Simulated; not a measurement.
`C=C=C=O` and `O=C=C=C[SiH3]` differ in one atom or group.

PBE0-D4/def2-TZVP geometries, multiplicity 1.

```json
{"property": "HOMO–LUMO gap (PBE/def2-TZVPP) / eV", "`C=C=C=O`": "1.92"}
{"property": "HOMO–LUMO gap (ωB97M-V/def2-TZVPP) / eV", "`C=C=C=O`": "8.45"}
{"property": "HOMO energy (ωB97M-V/def2-TZVPP) / eV", "`C=C=C=O`": "-9.01"}
{"property": "LUMO energy (ωB97M-V/def2-TZVPP) / eV", "`C=C=C=O`": "-0.56"}
{"property": "size of the dipole moment (B3LYP/def2-TZVPP) / D", "`C=C=C=O`": "2.49"}
{"property": "HOMO energy (PBE/def2-TZVPP) / eV", "`C=C=C=O`": "-5.60"}
```

Q: Give the same properties after the change, and the shifts. (Best estimate.)

A: Computed: 
| property | `O=C=C=C[SiH3]` | shift |
| --- | --- | --- |
| HOMO–LUMO gap (PBE/def2-TZVPP) / eV | 1.59 | -0.33 |
| HOMO–LUMO gap (ωB97M-V/def2-TZVPP) / eV | 7.97 | -0.48 |
| HOMO energy (ωB97M-V/def2-TZVPP) / eV | -8.78 | 0.23 |
| LUMO energy (ωB97M-V/def2-TZVPP) / eV | -0.81 | -0.25 |
| size of the dipole moment (B3LYP/def2-TZVPP) / D | 2.40 | -0.09 |
| HOMO energy (PBE/def2-TZVPP) / eV | -5.43 | 0.17 |

With PBE0 the HOMO rises by 0.20 eV and the LUMO falls by 0.21 eV, so the gap narrows by about 0.41 eV. PBE moves the HOMO by 0.17 eV and ωB97M-V by 0.23 eV. The zero-point energy changes by 41.2 kJ/mol with +9 modes. Dipoles are sizes alone; their direction can turn.

B3LYP here is the variant with VWN-RPA as its local correlation; programs differ in this.

Wall times of runs on species here (6 to 9 atoms): PBE0-D4/def2-TZVPP single point (2 runs), 1.2 to 3.4 s each; B97M-V/def2-TZVPP single point (2 runs), 3.5 to 11 s each; PBE0-D4/def2-TZVP relaxation (2 runs), 12 to 37 s each; PBE0-D4/def2-TZVP vibrational analysis (2 runs), 38 s to 2.6 min each. They ran on 2 threads of AMD EPYC 7R32 or Arm Neoverse V2. The hosts were shared, so the times are rough. The program was a development build.
